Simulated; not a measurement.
`NC#[C][GeH3]` + `CN[SiH2]O` → `C[N]([GeH3])[SiH2]O` + `C#CN`  (ligand exchange at a Ge–C bond)

Program: an electronic-structure code. Geometries: PBE0-D4/def2-TZVP. ΔE: electronic, gas phase. CCSD(T)/CBS is the MP2 limit (def2-TZVPP, def2-QZVPP) plus CCSD(T) − MP2 in def2-TZVPP, frozen cores. This one scheme is used for every species. For Ge outer-core shells are correlated without core-valence functions, which leaves a few kJ/mol of doubt a bond. Scalar relativity is left out up to krypton. One conformer a species, not always the lowest.

`NC#[C][GeH3]`:

Cartesian coordinates in Å:
```
N 2.391 0.302 0.566
C 1.098 0.141 0.258
C -0.056 -0.034 -0.063
Ge -1.850 -0.316 -0.563
H 2.750 1.240 0.471
H 2.697 -0.150 1.414
H -2.630 1.004 -0.458
H -1.930 -0.833 -2.008
H -2.470 -1.354 0.383
```

`CN[SiH2]O`:

```xyz
11

C     0.313    0.298    1.513
N     0.285    0.751    0.140
Si   -0.528   -0.025   -1.142
O     0.234   -1.283   -1.894
H     1.214   -0.276    1.764
H    -0.550   -0.347    1.699
H     0.242    1.137    2.211
H     1.007    1.418   -0.081
H    -0.704    0.966   -2.226
H    -1.803   -0.523   -0.558
H     0.290   -2.116   -1.425
```

`C[N]([GeH3])[SiH2]O`:

Z-matrix (Å, degrees):
```
C
N 1 1.455
H 1 1.096 2 111.3
H 1 1.094 2 110.4 3 -118.7
H 1 1.098 2 112.8 3 120.9
Ge 2 1.845 1 115.3 3 -53.4
Si 2 1.711 1 121.1 3 136.8
H 6 1.533 2 107.9 1 179.0
H 6 1.541 2 107.9 1 58.3
H 6 1.542 2 109.9 1 -60.0
O 7 1.650 2 116.7 1 88.3
H 7 1.479 2 108.5 1 -155.5
H 7 1.490 2 106.0 1 -33.2
H 11 0.958 7 118.0 2 -71.7
```

`C#CN`:

Cartesian coordinates in Å:
```
C 0.732 1.135 -0.514
C 0.131 0.218 -0.023
N -0.532 -0.781 0.585
H 1.263 1.945 -0.952
H -1.515 -0.836 0.365
H -0.080 -1.682 0.540
```

```tsv
level	ΔE (kJ/mol)
HF/def2-TZVPP	23.6
HF/def2-QZVPP	22.9
MP2/def2-QZVPP	12.5
HF/CBS(def2)	22.9
```

(1) What does CCSD(T)/CBS give? (Best estimate.)

Largest T1 diagnostic among the species: 0.012.

Answers

(1) Computed: +12.2 kJ/mol. The listed levels differ from it by 11.4, 10.7, 0.3, 10.7 kJ/mol.

In def2-TZVPP, CCSD(T) changes the Hartree–Fock value by −9.6 kJ/mol (the triples alone add −1.2 kJ/mol) and MP2 changes it by −9.8 kJ/mol. The D4 term adds −9.6 kJ/mol with B3LYP and −5.3 kJ/mol with PBE0; it sums over pairs of atoms, weighted by their polarisabilities, and B3LYP, whose exchange is more repulsive, gets the larger term.

B3LYP here is the variant with VWN-RPA as its local correlation; programs differ in this.

CCSD(T)/CBS has its own doubt, a few kJ/mol and more with outer-core shells, so smaller differences from it don't rank the levels.

Wall-clock times of runs on species here (6 to 14 atoms): PBE0-D4/def2-TZVPP single point (4 runs), 0.6 to 6 s each on 2 threads, plus one NVIDIA H100 GPU for one of the runs; MP2/def2-QZVPP single point (3 runs), 6.5 to 27 s each on 2 threads, plus one NVIDIA H100 GPU for one of the runs; PBE0-D4/def2-TZVP relaxation (4 runs), 4.1 to 80 s each on 2 threads, plus one NVIDIA H100 GPU for one of the runs; CCSD(T)/def2-TZVPP single point (4 runs), 3.3 s to 5.7 min each on 2 threads, plus one NVIDIA H100 GPU for one of the runs; PBE0-D4/def2-TZVP vibrational analysis (3 runs), 15 s to 2.7 min each on 2 threads; CCSD(T)/def2-QZVPP single point, 2.9 min on 2 threads. They ran on various AMD EPYC and Arm Neoverse processors (where recorded). Some hosts and some GPUs were shared, and the program was a development build.
